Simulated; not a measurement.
A geometry optimisation was started from the structure below. [tetraantimony]+ (intended: bonds 6 Sb–Sb), all coordinates scaled by 0.88.

```xyz
4

Sb     1.4222    -0.1479    -0.4316
Sb    -0.8253    -1.0941    -0.6180
Sb    -0.0814    -0.0900     1.4990
Sb    -0.5155     1.3320    -0.4494
```
Charge +1, spin multiplicity 2.

What does the optimisation end at, by PBE0/def2-TZVP with def2 ECPs, unrestricted as run?

After 5 energy evaluations the energy has fallen by 117.6 kcal/mol and the intended bonds are there. The end point (D2d): minimum.

Final geometry:
Distances (Å): Sb1–Sb2 2.778, Sb1–Sb3 3.010, Sb1–Sb4 2.779, Sb2–Sb3 2.779, Sb2–Sb4 3.010, Sb3–Sb4 2.778; angles (°): Sb2–Sb1–Sb3 57.2, Sb2–Sb1–Sb4 65.6, Sb3–Sb1–Sb4 57.2, Sb1–Sb2–Sb3 65.6, Sb1–Sb2–Sb4 57.2, Sb3–Sb2–Sb4 57.2, Sb1–Sb3–Sb2 57.2, Sb1–Sb3–Sb4 57.2, Sb2–Sb3–Sb4 65.6, Sb1–Sb4–Sb2 57.2, Sb1–Sb4–Sb3 65.6, Sb2–Sb4–Sb3 57.2.

At the end point <S²> = 0.76. Spin–orbit coupling is left out, which matters for heavy atoms. Bonds are judged by distance (1.2 times the sum of covalent radii, 1.32 for bridging hydrogen, 1.5 where pieces are held stiffly; atoms across a flat four-ring of two O, N, S or halogen bridges, and doubly bridged s-block atoms, are not joined).
